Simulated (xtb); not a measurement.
xtb input (GFN2-xTB):

```bash
xtb mol.xyz --gfn 2 --sp --chrg 0 --uhf 0
```
mol.xyz:
```
10

C     -1.81218320    -0.07437759     0.06289324
C     -0.69933297    -1.06281464     0.05701123
C      0.60559246    -0.77883360     0.00442750
C      1.11177589     0.55096639    -0.05458415
N      1.53455686     1.62270152    -0.10263921
H     -1.44971488     0.95155968     0.01830297
H     -2.47816369    -0.24824584    -0.78690246
H     -2.41965627    -0.19279634     0.96448427
H     -0.97615882    -2.11104047     0.09944615
H      1.34668257    -1.56803100     0.00465665
```

End of the output:

```
         :::::::::::::::::::::::::::::::::::::::::::::::::::::
         ::                     SUMMARY                     ::
         :::::::::::::::::::::::::::::::::::::::::::::::::::::
         :: total energy             -13.963792396349 Eh    ::
         :: gradient norm              0.020109685607 Eh/a0 ::
         :: HOMO-LUMO gap              4.090964026919 eV    ::
         ::.................................................::
         :: SCC energy               -14.237168947091 Eh    ::
         :: -> isotropic ES            0.009699685618 Eh    ::
         :: -> anisotropic ES          0.002338144634 Eh    ::
         :: -> anisotropic XC          0.023401929221 Eh    ::
         :: -> dispersion             -0.004979369194 Eh    ::
         :: repulsion energy           0.273376550742 Eh    ::
         :: add. restraining           0.000000000000 Eh    ::
         :: total charge              -0.000000000000 e     ::
         :::::::::::::::::::::::::::::::::::::::::::::::::::::

           -------------------------------------------------
          |                Property Printout                |
           -------------------------------------------------

    * Orbital Energies and Occupations

         #    Occupation            Energy/Eh            Energy/eV
      -------------------------------------------------------------
         1        2.0000           -0.6527512             -17.7623
         2        2.0000           -0.6386972             -17.3798
         3        2.0000           -0.6189542             -16.8426
         4        2.0000           -0.5847656             -15.9123
         5        2.0000           -0.5427323             -14.7685
         6        2.0000           -0.5245115             -14.2727
         7        2.0000           -0.5098253             -13.8731
         8        2.0000           -0.4877177             -13.2715
         9        2.0000           -0.4851954             -13.2028
        10        2.0000           -0.4685442             -12.7497
        11        2.0000           -0.4597531             -12.5105
        12        2.0000           -0.4212070             -11.4616
        13        2.0000           -0.4202839             -11.4365 (HOMO)
        14                         -0.2699438              -7.3455 (LUMO)
        15                         -0.2056073              -5.5949
        16                         -0.1395728              -3.7980
        17                          0.0912949               2.4843
        18                          0.1065009               2.8980
        19                          0.1456042               3.9621
        20                          0.1646213               4.4796
        21                          0.1933492               5.2613
        22                          0.2274013               6.1879
        23                          0.3795855              10.3290
        24                          0.5695964              15.4995
        25                          1.1247699              30.6065
      -------------------------------------------------------------
                  HL-Gap            0.1503402 Eh            4.0910 eV
             Fermi-level           -0.3451139 Eh           -9.3910 eV

     #   Z          covCN         q      C6AA      α(0)
     1   6 C        3.753    -0.105    22.557     6.773
     2   6 C        2.895    -0.004    28.131     8.696
     3   6 C        2.889    -0.040    28.985     8.827
     4   6 C        1.902     0.116    28.242     8.583
     5   7 N        0.911    -0.240    26.280     7.414
     6   1 H        0.925     0.056     2.246     2.344
     7   1 H        0.924     0.058     2.218     2.329
     8   1 H        0.924     0.058     2.218     2.329
     9   1 H        0.925     0.042     2.417     2.431
    10   1 H        0.925     0.058     2.227     2.333

 Mol. C6AA /au·bohr⁶  :       1112.686545
 Mol. C8AA /au·bohr⁸  :      26121.755507
 Mol. α(0) /au        :         52.058847

Wiberg/Mayer (AO) data.
largest (>0.10) Wiberg bond orders for each atom

 ---------------------------------------------------------------------------
     #   Z sym  total        # sym  WBO       # sym  WBO       # sym  WBO
 ---------------------------------------------------------------------------
     1   6 C    3.995 --     2 C    1.055     6 H    0.982     8 H    0.961
                             7 H    0.961
     2   6 C    3.988 --     3 C    1.825     1 C    1.055     9 H    0.967
                             5 N    0.119
     3   6 C    3.989 --     2 C    1.825     4 C    1.111    10 H    0.945
     4   6 C    3.945 --     5 N    2.795     3 C    1.111
     5   7 N    3.005 --     4 C    2.795     2 C    0.119
     6   1 H    0.997 --     1 C    0.982
     7   1 H    0.997 --     1 C    0.961
     8   1 H    0.997 --     1 C    0.961
     9   1 H    0.998 --     2 C    0.967
    10   1 H    0.997 --     3 C    0.945
 ---------------------------------------------------------------------------

Topologies differ in total number of bonds
Writing topology from bond orders to xtbtopo.mol

molecular dipole:
                 x           y           z       tot (Debye)
 q only:       -0.760      -0.822       0.051
   full:       -0.939      -1.298       0.072       4.076
molecular quadrupole (traceless):
                xx          xy          yy          xz          yz          zz
 q only:        0.915      -3.078      -1.337       0.081       0.159       0.422
  q+dip:        1.296      -4.383      -1.077       0.088       0.174      -0.218
   full:        1.274      -5.392      -2.789       0.179       0.317       1.516

           -------------------------------------------------
          | TOTAL ENERGY              -13.963792396349 Eh   |
          | GRADIENT NORM               0.020109685607 Eh/α |
          | HOMO-LUMO GAP               4.090964026919 eV   |
           -------------------------------------------------

------------------------------------------------------------------------
------------------------------------------------------------------------
 total:
 SCF:
Note: The following floating-point exceptions are signalling: IEEE_UNDERFLOW_FLAG IEEE_DENORMAL
normal termination of xtb
```
